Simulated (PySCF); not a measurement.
## Levels along the 29-electron series

One electron added to the closed shell [Ar] 3d10: EOM-EA-CCSD calculated with PySCF 2.14, two-component X2C-1e with screened spin-orbit coupling, each ion in its own even-tempered basis, [Ar] frozen, the virtual space cut to natural spinors and corrected at second order; no Breit or QED terms. Binding energy of 4s1/2 and energies of the other levels above it, in eV.

```json
{"ion": "Es⁷⁰⁺", "4s1/2 binding": "5690.1", "4p1/2 − 4s1/2": "169.31", "4p3/2 − 4s1/2": "667.32", "NIST ionisation energy": "5690 ± 60 (t)"}
{"ion": "Fm⁷¹⁺", "4s1/2 binding": "5859.9", "4p1/2 − 4s1/2": "171.63", "4p3/2 − 4s1/2": "698.55", "NIST ionisation energy": "5860 ± 60 (t)"}
{"ion": "Md⁷²⁺", "4s1/2 binding": "6032.6", "4p1/2 − 4s1/2": "177.39", "4p3/2 − 4s1/2": "733.15", "NIST ionisation energy": "6030 ± 70 (t)"}
{"ion": "No⁷³⁺", "4s1/2 binding": "6209.5", "4p1/2 − 4s1/2": "179.81", "4p3/2 − 4s1/2": "767.83", "NIST ionisation energy": "6210 ± 90 (t)"}
{"ion": "Lr⁷⁴⁺", "4s1/2 binding": "6390.8", "4p1/2 − 4s1/2": "182.95", "4p3/2 − 4s1/2": "804.46", "NIST ionisation energy": "6390 ± 90 (t)"}
{"ion": "Rf⁷⁵⁺", "4s1/2 binding": "6576.4", "4p1/2 − 4s1/2": "190.68", "4p3/2 − 4s1/2": "846.00", "NIST ionisation energy": "6570 ± 100 (t)"}
{"ion": "Db⁷⁶⁺", "4s1/2 binding": "6758.8", "4p1/2 − 4s1/2": "187.41", "4p3/2 − 4s1/2": "880.02", "NIST ionisation energy": "6760 ± 110 (t)"}
{"ion": "Sg⁷⁷⁺", "4s1/2 binding": "6952.4", "4p1/2 − 4s1/2": "191.51", "4p3/2 − 4s1/2": "922.88", "NIST ionisation energy": "6950 ± 120 (t)"}
{"ion": "Bh⁷⁸⁺", "4s1/2 binding": "7149.8", "4p1/2 − 4s1/2": "199.16", "4p3/2 − 4s1/2": "970.21", "NIST ionisation energy": "7140 ± 120 (t)"}
{"ion": "Hs⁷⁹⁺", "4s1/2 binding": "7344.4", "4p1/2 − 4s1/2": "195.97", "4p3/2 − 4s1/2": "1010.1", "NIST ionisation energy": "7340 ± 140 (t)"}
```

Each ion has its own basis, which adds noise of up to about 0.1 % of the binding energies along the series.

The 4p interval goes from 498.0 to 814.2 eV, as Z to the power 5.65; a hydrogen-like ion gives 4, and the power is higher where the screened charge Z − σ still grows faster than Z or where Zα is large.

NIST values marked (s) are semi-empirical, (t) theoretical.

Cost: 10 timed runs behind this needed 8.4 to 22 s of wall time each (median 11 s), on one thread of various AMD EPYC and Arm Neoverse processors. The hosts were shared with other jobs. Work shared with other runs, such as the integrals, isn't counted.
